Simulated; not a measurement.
Input file for `[AlH2][CH]1O[SiH2]1`:

```yaml
crystal:
  periodic: [false, false, false]
  atoms:
    - {symbol: Al, position_ang: [-1.099685, 1.347450, 0.191458]}
    - {symbol: C, position_ang: [0.580888, 0.389084, 0.246953]}
    - {symbol: O, position_ang: [1.212667, -0.044399, -1.040759]}
    - {symbol: Si, position_ang: [0.609298, -1.366891, -0.255150]}
    - {symbol: H, position_ang: [-1.956140, 1.331331, -1.141641]}
    - {symbol: H, position_ang: [-1.623095, 2.021490, 1.530250]}
    - {symbol: H, position_ang: [1.340500, 0.621723, 0.997854]}
    - {symbol: H, position_ang: [-0.562327, -2.031452, -0.866222]}
    - {symbol: H, position_ang: [1.586391, -2.314637, 0.320157]}
basis:
  gaussian: {orbitals: def2-TZVPP}
correlation: {method: ccsd_t}
output: {orbitals: {seedname: orbitals}}
```

```sh
$ dft run in.yaml --threads 2 --pin off --events-out ev --progress --plain --max-ram 4352MiB
```

Output of the program, abridged:

```
Functional definition: HF
1267 factors; integrals over basis functions are off by at most 1.2e-3 eV
mean field evaluation 1: about -17588.5274 eV, gradient 3.8e1 eV
mean field evaluation 2: about -17588.8113 eV, gradient 3.8e1 eV
mean field evaluation 4: about -17592.4100 eV, gradient 4.3e0 eV
mean field evaluation 8: about -17592.4847 eV, gradient 3.2e-1 eV
mean field -17592.48517308 eV, -646.5119054959 hartree, gradient 5.5e-6 eV, S^2 0.000000; 0 other end points of the search recorded, 0 dependent functions left out
12 core orbitals not correlated: weight in the atoms' cores, before any rotation towards them, 1.000 or more for the frozen orbitals, at most 0.000 for the correlated occupied ones
reference -17592.48517308 eV, -646.5119054959 hartree; 11, 11 occupied and 193, 193 virtual orbitals, 1267 factors
second order -16.43219206 eV of doubles, -0.00000000 eV of singles
cycle   1  -16.76743799 eV  change   -3.4e-1 eV  update   1.1e-1
cycle   2  -17.28557706 eV  change   -5.2e-1 eV  update   3.5e-2
cycle   3  -17.42448280 eV  change   -1.4e-1 eV  update   1.9e-2
cycle   4  -17.41185456 eV  change    1.3e-2 eV  update   4.9e-3
cycle   5  -17.41085690 eV  change    1.0e-3 eV  update   2.7e-3
cycle   6  -17.41189480 eV  change   -1.0e-3 eV  update   9.2e-4
cycle   7  -17.41146876 eV  change    4.3e-4 eV  update   4.2e-4
cycle   8  -17.41138139 eV  change    8.7e-5 eV  update   1.5e-4
cycle   9  -17.41145670 eV  change   -7.5e-5 eV  update   5.7e-5
cycle  10  -17.41146226 eV  change   -5.6e-6 eV  update   2.2e-5
perturbative correction -0.71706505 eV, -0.0263516547 hartree
Total energy: -17610.61370039 eV, -647.1781165866 hartree
```

It took 75 s on 2 threads of an Arm Neoverse V1 on a shared host, with 3 GiB of host memory at the peak.

Correlation energy per correlated electron: -0.824 eV. T1 diagnostic: 0.0145.
